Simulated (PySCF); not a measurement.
C2H7BFNS, singlet, at a GFN2-xTB geometry; HF/6-31G, IEF-PCM(2-propanol) (PySCF).

PySCF was given this input:
```python
from pyscf import gto, scf, solvent

mol = gto.M(
    atom='''
B     0.288346    0.134802   -0.443729
F     1.124171   -0.322490   -1.384166
N    -0.154774   -0.764108    0.524353
C    -1.046302   -0.498793    1.631244
C     0.270254   -2.153131    0.508001
H    -1.939657   -1.125128    1.552039
H    -0.546544   -0.727350    2.577008
H    -1.353354    0.544483    1.644652
H     0.793717   -2.394587    1.436796
H    -0.599831   -2.808453    0.415874
H     0.936749   -2.328198   -0.330731
S    -0.134782    1.895646   -0.597878
H    -0.954130    1.997594    0.440602
''',
    basis='6-31g',
    charge=0,
    spin=0,
    verbose=4,
)

mf = scf.RHF(mol)
mf = mf.PCM()
mf.with_solvent.method = 'IEF-PCM'
mf.with_solvent.eps = 19.264
mf.kernel()
```

Q: Predict the main parts of the log of this PySCF run.

A: 
```
PySCF version 2.14.0

[INPUT] verbose = 4
[INPUT] num. atoms = 13
[INPUT] num. electrons = 56
[INPUT] charge = 0
[INPUT] spin (= nelec alpha-beta = 2S) = 0
[INPUT] symmetry False subgroup None
[INPUT] Mole.unit = angstrom
[INPUT] Symbol           X                Y                Z      unit          X                Y                Z       unit  Magmom
[...]
nuclear repulsion = 290.898214332661
number of shells = 46
number of NR pGTOs = 184
number of NR cGTOs = 72
basis = 6-31g
ecp = {}

******** <class 'pyscf.solvent._attach_solvent.PCMRHF'> ********
method = PCMRHF
initial guess = minao
damping factor = 0
level_shift factor = 0
DIIS = <class 'pyscf.scf.diis.CDIIS'>
diis_start_cycle = 1
diis_space = 8
diis_damp = 0
SCF conv_tol = 1e-09
SCF conv_tol_grad = None
SCF max_cycles = 50
direct_scf = True
direct_scf_tol = 1e-13
******** <class 'pyscf.solvent.pcm.PCM'> (In testing) ********

WARN: PCM is an experimental feature. It is still in testing.
Features and APIs may be changed in the future.

lebedev_order = 29 (302 grids per sphere)
eps = 19.264
frozen = False
Set gradient conv threshold to 3.16228e-05
Initial guess from minao.
PCM E_diel = -0.000416547163951699
Solvent Energy = -0.000416547163951699
init E= -656.982063004703
[...]
PCM E_diel = -0.01731654044589
Solvent Energy = -0.01731654044589
cycle= 1 E= -655.811041490518  delta_E= 1.17  |g|= 0.523  |ddm|= 3.17
[...]
PCM E_diel = -0.011089556961517
Solvent Energy = -0.011089556961517
cycle= 2 E= -655.880251702203  delta_E= -0.0692  |g|= 0.26  |ddm|= 0.799
[...]
PCM E_diel = -0.0117344157674691
Solvent Energy = -0.0117344157674691
cycle= 3 E= -655.892105299529  delta_E= -0.0119  |g|= 0.0536  |ddm|= 0.217
[...]
PCM E_diel = -0.011379001981324
Solvent Energy = -0.011379001981324
cycle= 4 E= -655.892981756647  delta_E= -0.000876  |g|= 0.0104  |ddm|= 0.0905
[...]
PCM E_diel = -0.0113575958002667
Solvent Energy = -0.0113575958002667
cycle= 5 E= -655.893023370508  delta_E= -4.16e-05  |g|= 0.00278  |ddm|= 0.0207
[...]
PCM E_diel = -0.0113581076594719
Solvent Energy = -0.0113581076594719
cycle= 6 E= -655.893027048641  delta_E= -3.68e-06  |g|= 0.000909  |ddm|= 0.00656
[...]
PCM E_diel = -0.0113608450607019
Solvent Energy = -0.0113608450607019
cycle= 7 E= -655.893027497836  delta_E= -4.49e-07  |g|= 0.000308  |ddm|= 0.00202
[...]
PCM E_diel = -0.0113610125792104
Solvent Energy = -0.0113610125792104
cycle= 8 E= -655.893027550383  delta_E= -5.25e-08  |g|= 8.21e-05  |ddm|= 0.000638
[...]
PCM E_diel = -0.01136193859434
Solvent Energy = -0.01136193859434
cycle= 9 E= -655.89302755606  delta_E= -5.68e-09  |g|= 2.68e-05  |ddm|= 0.000224
[...]
PCM E_diel = -0.0113623094406165
Solvent Energy = -0.0113623094406165
cycle= 10 E= -655.893027556571  delta_E= -5.12e-10  |g|= 8.06e-06  |ddm|= 6.81e-05
[...]
PCM E_diel = -0.0113624005202497
Solvent Energy = -0.0113624005202497
Extra cycle  E= -655.893027556615  delta_E= -4.37e-11  |g|= 3.75e-06  |ddm|= 1.53e-05
converged SCF energy = -655.893027556615
```
